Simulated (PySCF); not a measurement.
**`O([C@H]([Si@@H](C#C)P)C)C`, C₅H₁₁OPSi**

Cartesian coordinates in Å; atom numbers follow the order of the lines, from 1:
```xyz
19

C     2.976    1.826   -0.611
C     2.282    0.846   -0.684
Si    1.237   -0.689   -0.659
P     1.303   -1.927    1.197
C    -0.627   -0.203   -0.564
C    -0.914    1.269   -0.833
O    -0.950   -0.600    0.765
C    -2.315   -0.706    1.064
H     3.578    2.688   -0.573
H     1.552   -1.430   -1.891
H     1.347   -0.853    2.067
H     2.687   -2.074    1.222
H    -1.218   -0.811   -1.268
H    -0.389    1.888   -0.109
H    -0.562    1.527   -1.828
H    -1.979    1.488   -0.775
H    -2.383   -1.182    2.041
H    -2.798    0.277    1.108
H    -2.836   -1.325    0.322
```

Method used: TDDFT B3LYP/def2-SVPD circular dichroism and optical rotation, one conformer, gas phase in PySCF. Geometry: GFN2-xTB.

The molecule is flexible and this is one conformer; a measurement averages over conformers.

**Question.** Draw the ECD and absorption spectra from the lowest 8 states, each a Gaussian of half-width 0.25 eV at 1/e height.

**Answer.** 
| E (eV) | λ (nm) | Δε (L mol⁻¹ cm⁻¹) | ε (L mol⁻¹ cm⁻¹) |
| --- | --- | --- | --- |
| 5.07 | 245 | +0.11 | 129 |
| 5.22 | 238 | +0.77 | 1020 |
| 5.37 | 231 | +2.25 | 4010 |
| 5.52 | 225 | +2.30 | 8100 |
| 5.67 | 219 | +1.15 | 8830 |
| 5.82 | 213 | +4.91 | 5730 |
| 5.97 | 208 | +8.20 | 2750 |
| 6.12 | 203 | +3.20 | 1850 |
| 6.27 | 198 | -2.98 | 2670 |

Δε uses R in velocity form, ε uses f in length form. Only the states computed contribute, so the short-wavelength end is incomplete.

The PySCF run behind this (19 atoms in its input) took 1.9 min (wall time) on one thread of Arm Neoverse V1, with a peak memory of 1.1 GiB. The host was shared with other jobs, which can slow a run.
